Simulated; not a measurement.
All-electron atom: Ra12+ in [Xe] 4f14 5d8.

All-electron calculation, non-relativistic Kohn-Sham, PBE, spin-polarised, spherical densities, point nucleus; open shells are filled with parallel spins first (spin-orbit coupling, left out, can overturn this in heavy ions); relativity is left out, which matters for an element this heavy. Program: a radial shooting solver on a logarithmic mesh with Libxc functionals.

Energy parts (hartree):
total: -23058.9816
kinetic: 23054.4578
electron-nucleus: -54228.1884
Hartree: 8513.5974
exchange-correlation: -398.8484

Orbitals (lengths in bohr, moments of r in powers of bohr):
orbital  occ.  eigenvalue (hartree)      <r>
1s up       1             -3371.691  0.01719
1s down     1             -3371.691  0.01719
2s up       1             -584.1869  0.07207
2s down     1             -584.1711  0.07207
2p up       3             -564.4517  0.06081
2p down     3             -564.4395  0.06081
3s up       1             -149.4294   0.1801
3s down     1             -149.4225   0.1801
3p up       3             -139.8826   0.1710
3p down     3             -139.8758   0.1710
3d up       5             -122.0598   0.1485
3d down     5             -122.0491   0.1485
4s up       1             -41.23309   0.3877
4s down     1             -41.22232   0.3876
4p up       3             -36.90849   0.3881
4p down     3             -36.89669   0.3880
4d up       5             -28.87544   0.3867
4d down     5             -28.86090   0.3866
4f up       7             -17.82915   0.3791
4f down     7             -17.81318   0.3789
5s up       1             -13.55073   0.8058
5s down     1             -13.47423   0.8052
5p up       3             -11.91583   0.8405
5p down     3             -11.83804   0.8402
5d up       5              -9.06543   0.9288
5d down     3              -8.98767   0.9297
6s up       0              -6.26556    1.535
6s down     0              -6.22904    1.540
6p up       0              -5.64862    1.625
6p down     0              -5.61580    1.630

The highest occupied level is 5d down at -244.57 eV. The spin density at the nucleus is -1.759 e/bohr^3 (1s -0.081, 2s -0.382, 3s -0.371, 4s 0.317, 5s -1.242). The density falls to 0.001 e/bohr^3 at r = 2.17 bohr. Virial ratio -V/T = 2.00020. For comparison, the ionisation energy in NIST's Atomic Spectra Database is 250 eV (theoretical). In exact Kohn-Sham theory the highest level is minus the ionisation energy, but local and semilocal functionals leave it too shallow, through self-interaction and a potential that decays too fast; potentials with the right tail come closer. The electron density at the nucleus is 4.91e+05 e/bohr^3.

Time and hardware: the run behind this took 0.21 s on one thread (processor not recorded).
